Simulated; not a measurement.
These are the eigenvalues of the occupied orbitals of an atom or ion with whole-number occupations (eV). Method: Dirac Kohn-Sham, LDA (Slater exchange, Perdew-Wang correlation), spin-unpolarised, spherical densities, point nucleus; computed with a radial shooting solver on a logarithmic mesh with Libxc functionals.

orbital  eigenvalue
1s1/2     -146185.3
2s1/2     -28360.23
2p1/2     -27415.27
2p3/2     -21251.73
3s1/2     -7397.914
3p1/2     -6971.169
3p3/2     -5516.385
3d3/2     -4871.475
3d5/2     -4594.636
4s1/2     -2016.264
4p1/2     -1819.596
4p3/2     -1422.581
4d3/2     -1119.738
4d5/2     -1049.832
4f5/2     -650.3707
4f7/2     -630.8271
5s1/2     -502.6380
5p1/2     -421.1253
5p3/2     -316.5323
5d3/2     -199.1312
5d5/2     -183.6827
6s1/2     -107.7987
6p1/2      -82.5811
6p3/2      -64.6801
5f5/2      -53.7706
5f7/2      -51.3777

Which element is it, and in what charge state? The configuration may be excited. Open shells, if any, fill j = l - 1/2 first.

Answer. Z = 101, mendelevium, charge +4: Md4+ in [Rn] 5f11. The list shows which subshells hold electrons but not how many an open one holds; the 1s level, -5372.2 hartree, gives Z - s = 103.7 by -(Z - s)^2/2, which with screening and relativity narrows Z to a few neighbours, and the depths of the outer levels then fix element, charge and occupations together.

Time and hardware: the run behind this needed 0.17 s (wall time) on one thread (processor not recorded).
